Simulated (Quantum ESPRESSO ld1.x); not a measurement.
The numbers below are computed, except where a source is named.
All-electron atom: the berkelium ion Bk38+ in [Xe] 4f3 6s2 (not the ground configuration). Code: ld1.x of Quantum ESPRESSO 7.5. Model: Dirac Kohn-Sham, PW91, spin-unpolarised, spherical densities, point nucleus; open shells are shared between the two j in proportion to 2j + 1.

Spin-orbit splittings of the eigenvalues, e(l+1/2) - e(l-1/2), with zeta = 2 splitting/(2l+1) and mean radii in bohr:

| shell | occ. | splitting (eV) | zeta (eV) | <r> j=l-1/2 | <r> j=l+1/2 |
|---|---|---|---|---|---|
| 2p | 6 | 4998 | 3332 | 0.04177 | 0.05273 |
| 3p | 6 | 1179 | 785.8 | 0.1266 | 0.1458 |
| 3d | 10 | 231.2 | 92.47 | 0.1254 | 0.1309 |
| 4p | 6 | 354.6 | 236.4 | 0.2781 | 0.3101 |
| 4d | 10 | 67.68 | 27.07 | 0.2996 | 0.3084 |
| 4f | 3 | 20.38 | 5.823 | 0.2818 | 0.2857 |
| 5p | 6 | 128.9 | 85.93 | 0.5209 | 0.5673 |
| 5d | 0 | 24.74 | 9.898 | 0.5745 | 0.5866 |
| 6p | 0 | 60.00 | 40.00 | 0.8513 | 0.9110 |

Cost: the run behind this took 1.5 s (wall time) on one thread (processor not recorded).
